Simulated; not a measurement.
Relaxation of C₃H₈AlFSi (14 atoms, charge 0, multiplicity 1), to a largest force component of 0.015 eV/Å in at most 40 steps.

Method: RKS PBE/def2-SVP.

```xyz
14
Properties=species:S:1:pos:R:3
C -0.303 -0.825 2.335
Al 1.222 -0.511 1.139
F 2.802 -1.164 1.597
Si 1.041 0.664 -0.899
C 0.715 2.543 -0.443
C 2.112 2.305 -0.956
H -1.217 -0.311 1.863
H -0.491 -1.849 2.451
H -0.155 -0.294 3.352
H 0.264 0.349 -2.019
H 0.083 3.058 -1.137
H 0.687 2.731 0.648
H 2.928 2.422 -0.181
H 2.309 2.696 -1.960
```

**Question.** Where does it end, and by what steps?

**Answer.** It converged. After 20 steps the energy has fallen by 0.697 eV; F3 moved furthest, 2.03 Å.

```
step  energy less start (eV)  largest force component (eV/Å)  accepted
   0                  0.0000                           3.642       yes
   1                 -0.4265                           1.378       yes
   2                 -0.4945                           1.224       yes
   3                 -0.5105                           0.452       yes
   4                 -0.5233                           0.363       yes
   5                 -0.5670                           0.332       yes
   6                 -0.5836                           0.105       yes
   7                 -0.5978                           0.147       yes
   8                 -0.6122                           0.237       yes
   9                 -0.6282                           0.265       yes
  10                 -0.6436                           0.237       yes
  11                 -0.6573                           0.256       yes
  12                 -0.6666                           0.108       yes
  13                 -0.6788                           0.261       yes
  14                 -0.6862                           0.217       yes
  15                 -0.6917                           0.170       yes
  16                 -0.6953                           0.053       yes
  17                 -0.6952                           0.120        no
  18                 -0.6969                           0.028       yes
  19                 -0.6974                           0.019       yes
  20                 -0.6975                           0.011       yes
```

```xyz
14
Properties=species:S:1:pos:R:3
C -0.313 -1.457 2.282
Al 0.786 -0.005 1.571
F 2.098 0.508 2.509
Si 0.565 1.206 -0.496
C 1.246 2.998 -0.583
C 2.136 1.989 -1.270
H -1.194 -1.686 1.649
H 0.290 -2.386 2.374
H -0.676 -1.210 3.303
H -0.513 0.946 -1.509
H 0.677 3.699 -1.218
H 1.611 3.453 0.353
H 3.107 1.757 -0.801
H 2.176 2.003 -2.373
```

Whether the end is a true minimum wasn't checked by a vibrational analysis.

Time of the run: 120 s on 2 threads of Arm Neoverse N1, on a shared host, peak memory 0.17 GiB.
